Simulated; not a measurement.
Ts, 117 electrons, occupied as [Rn] 5f14 6d10 7s2 7p4 6f1 (a chosen configuration; the ground configuration is not known).

Calculated with a radial shooting solver on a logarithmic mesh with Libxc functionals: scalar-relativistic Kohn-Sham, PBEsol, spin-unpolarised, spherical densities, finite nucleus; Fermi nuclear charge, rms radius 6.13 fm (estimated from 0.836 A^(1/3) + 0.57 fm).

Energy parts (eV):
total: -1438846.75
kinetic: 1988183.24
electron-nucleus: -3908810.69
Hartree: 501693.34
exchange-correlation: -19912.64

Orbitals (lengths in bohr, moments of r in powers of bohr; <r^-3> diverges for s and p1/2; r(90%) holds 90 % of the orbital's charge):
| orbital | occ. | eigenvalue (eV) | r(90%) | <r^-3> | <r> | <r^4> |
|---|---|---|---|---|---|---|
| 1s | 2 | -217214.5 | 0.0173 | - | 0.008969 | 4.636e-08 |
| 2s | 2 | -45266.01 | 0.0601 | - | 0.03775 | 5.451e-06 |
| 2p | 6 | -32824.74 | 0.0647 | 144400 | 0.03921 | 7.368e-06 |
| 3s | 2 | -12280.46 | 0.147 | - | 0.09925 | 0.0001968 |
| 3p | 6 | -8983.141 | 0.166 | 38780 | 0.1105 | 0.0003176 |
| 3d | 10 | -7168.281 | 0.159 | 3163 | 0.1026 | 0.0002612 |
| 4s | 2 | -3603.465 | 0.303 | - | 0.2116 | 0.003649 |
| 4p | 6 | -2538.937 | 0.348 | 11480 | 0.2416 | 0.006339 |
| 4d | 10 | -1850.249 | 0.367 | 888.7 | 0.2500 | 0.007748 |
| 4f | 14 | -1235.351 | 0.358 | 208.5 | 0.2361 | 0.006837 |
| 5s | 2 | -991.5442 | 0.582 | - | 0.4141 | 0.05083 |
| 5p | 6 | -632.5777 | 0.685 | 3403 | 0.4853 | 0.09758 |
| 5d | 10 | -377.0599 | 0.781 | 236.5 | 0.5440 | 0.1621 |
| 6s | 2 | -212.7820 | 1.15 | - | 0.8214 | 0.7782 |
| 5f | 14 | -146.7205 | 0.931 | 43.12 | 0.6252 | 0.3246 |
| 6p | 6 | -109.7053 | 1.45 | 772.2 | 1.024 | 1.939 |
| 6d | 10 | -37.7212 | 1.96 | 37.52 | 1.346 | 6.510 |
| 7s | 2 | -30.9389 | 2.64 | - | 1.853 | 21.28 |
| 7p | 4 | -11.6792 | 3.89 | 91.02 | 2.677 | 99.69 |
| 6f | 1 | -0.4234 | 23.8 | 0.001535 | 17.11 | 140500 |

The highest occupied level is 6f at -0.423 eV. The density falls to 0.001 e/bohr^3 at r = 4.50 bohr. The electron density at the nucleus is 6.507e+07 e/bohr^3 (large components only).

Run time: the calculation behind this took 0.23 s of wall time on one thread (processor not recorded).
